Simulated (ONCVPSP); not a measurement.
An odd input for ONCVPSP 4.0.1 (uranium (U))

Command:

```bash
oncvpsp.x < U.dat > U.out
```

Input:

```
# ATOM AND REFERENCE CONFIGURATION
# atsym  z   nc   nv     iexc    psfile
  U 92.00   13    5        3      upf
#
#   n    l    f
    1    0    2.00
    2    0    2.00
    2    1    6.00
    3    0    2.00
    3    1    6.00
    3    2   10.00
    4    0    2.00
    4    1    6.00
    4    2   10.00
    4    3   14.00
    5    0    2.00
    5    1    6.00
    5    2   10.00
    5    3    3.00
    6    0    2.00
    6    1    6.00
    6    2    1.00
    7    0    2.00
#
# PSEUDOPOTENTIAL AND OPTIMIZATION
# lmax
    3
#
#   l,   rc,      ep,       ncon, nbas, qcut
    0    2.15    0.00    4    7    5.60
    1    2.95    0.00    4    8    4.90
    2    4.00    0.00    5    9    3.70
    3    1.95    0.00    3    8   10.00
#
# LOCAL POTENTIAL
# lloc, lpopt,  rc(5),   dvloc0
    4    1    1.95    0.00
#
# VANDERBILT-KLEINMAN-BYLANDER PROJECTORs
# l, nproj, debl
    0    2    1.30
    1    2    2.90
    2    2    2.20
    3    2    2.00
#
# MODEL CORE CHARGE
# icmod, fcfact, rcfact
    0    0.00    0.00
#
# LOG DERIVATIVE ANALYSIS
# epsh1, epsh2, depsh
    5.00   -3.00    0.02
#
# OUTPUT GRID
# rlmax, drl
    6.00    0.01
#
# TEST CONFIGURATIONS
# ncnf
    4
# nvcnf
#   n    l    f
    5
    5    3    3.00
    6    0    2.00
    6    1    6.00
    6    2    1.00
    7    0    1.00
#
    5
    5    3    3.00
    6    0    2.00
    6    1    6.00
    6    2    1.00
    7    0    0.00
#
    5
    5    3    3.00
    6    0    2.00
    6    1    6.00
    6    2    0.00
    7    0    0.00
#
    6
    5    3    3.00
    6    0    2.00
    6    1    6.00
    6    2    1.00
    7    0    1.00
    7    1    1.00
#
```

This is an input that runs to its end, with one change: epsh1 and epsh2 swapped. The unchanged file is no sound one. Note: no bound ghost flagged; GHOST(+) flagged for s at 63.8 eV.

Q: How does the run end?

A: The program refuses the input: "test_data: must have epsh2 > epsh1".

```
ONCVPSP  (Optimized Norm-Conservinng Vanderbilt PSeudopotential)
scalar-relativistic version 4.0.1

test_data: must have epsh2 > epsh1
ERROR: test_data found   1 ERROR; stopping
```
